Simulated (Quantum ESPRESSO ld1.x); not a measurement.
Values are calculated unless marked as measured or tabulated.
Task: Valence configurations of Am II (all share [Rn]). Code: ld1.x of Quantum ESPRESSO 7.5. Model: Dirac Kohn-Sham, LDA (Slater exchange, Perdew-Zunger correlation), spin-unpolarised, spherical densities, point nucleus; open shells fill j = l - 1/2 first. Order these by energy: 5f6 6d1 7s1; 5f6 7s2; 5f6.5 7s1 7p0.5; 5f7.5 6d0.5; 5f7 7s1; 5f6 7s1 7p1; 5f6.5 6d0.5 7s1; 5f5.5 6d1 7s1.5; 5f8; 5f7 7p1.

Result: From the lowest, in eV above it: 5f7 7s1 0.000; 5f6 7s2 0.416; 5f6.5 6d0.5 7s1 0.642; 5f6.5 7s1 7p0.5 1.544; 5f6 6d1 7s1 1.816; 5f7.5 6d0.5 2.113; 5f8 2.526; 5f7 7p1 3.344; 5f5.5 6d1 7s1.5 3.594; 5f6 7s1 7p1 4.160. NIST lists [Rn] 5f7 7s1 as the ground configuration; this level of theory agrees among the configurations tried. The energies are those of spherical spin-averaged densities, not of single terms.

Time and hardware: 10 timed runs behind this took 0.9 to 1.1 s of wall time each (median 0.98 s), on one thread (processor not recorded).
